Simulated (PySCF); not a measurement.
(I2B-mu-SH)2.
Geometry (PBE0-D3(BJ)/def2-SVP, Å), atoms numbered from 1 in this order:
```
atom  x, y, z in Å
B1    -0.8832    0.6998    0.6770
I2    -2.3175   -0.3005    1.9962
I3    -1.0221    2.8817    0.5554
S4     0.9781    0.1598    1.0926
B5     0.9008   -0.7185   -0.6819
I6     2.3690    0.1926   -2.0278
I7     0.9578   -2.9006   -0.4994
S8    -0.9399   -0.1325   -1.1196
H9     0.7018   -0.9226    1.8594
H10   -0.6200    0.9642   -1.8476
```

Definitions: NICS(0) = −σiso at the ring centroid; NICS(1) = −σiso and NICS(1)zz = −σzz at ±1 Å along the ring normal z. Level: GIAO KT2/pcSseg-1 (def2-TZVP on I) (PySCF, non-relativistic apart from core potentials, gas phase) on the PBE0-D3(BJ)/def2-SVP geometry, one conformer. Atoms past krypton carry core potentials. Spin–orbit coupling is left out although an atom past zinc is present.

Ring bond lengths (Å): B1–S4 1.982, S4–B5 1.981, B5–S8 1.981, S8–B1 1.981.

Question: Give the NICS values of each ring in ppm.

Answer: 
```
       ring                              type  NICS(0)  NICS(1), two faces  NICS(1)zz, two faces  rms pucker (Å)  centre to ring atoms, mean (Å)
B1–S4–B5–S8  4-membered ring with 2 B and 2 S     -0.2           1.4 / 1.4             8.3 / 8.0            0.01                            1.40
```

Question: What do they say, and how far can they be read as aromaticity?

Answer: 
- B1–S4–B5–S8: mean NICS(1)zz 8.1 ppm, deshielded. B1, B5 have four or more neighbours, so the value isn't read as a sign of a π ring current.

Question: At the second NICS(1) probe listed for ring B1–S4–B5–S8, 1 Å off the ring, what do the in-plane components average?

Answer: The isotropic value is a third of the trace: (3 × 1.4 − (8.0))/2 = -1.9 ppm.

Question: Give the inner angles of the rings.

Answer: 
- B1–S4–B5–S8: B1 95.9°, S4 84.1°, B5 95.9°, S8 84.1°; sum 360.0° against 360° for a flat convex ring.

Question: How shielded are the nuclei of the rings and their hydrogens (means over atoms taken as equivalent)?

Answer: 
```csv
atoms,environment,σ isotropic (ppm)
B1 (×2),boron bonded to 2 I and 2 S,98.4
S4 (×2),sulfur bonded to 2 B and H,363.4
H9 (×2),hydrogen on sulfur,25.21
```

Question: How do the values depend on the level or the medium?

Answer: 
```
                              level  NICS(0), B1–S4–B5–S8  mean NICS(1)zz, B1–S4–B5–S8
 KT2/pcSseg-1 (def2-TZVP on I), gas                  -0.2                          8.1
PBE0/pcSseg-1 (def2-TZVP on I), gas                  -1.0                          7.9
```

The geometry is the same throughout.

Wall times with 10 atoms in the input: PBE0/pcSseg-1 I:def2-TZVP NMR shielding, 1.7 min; KT2/pcSseg-1 I:def2-TZVP NMR shielding, 1.9 min. They ran on one thread of Arm Neoverse V1. This isn't a like-for-like benchmark. The hosts were shared with other jobs, which can slow a run.
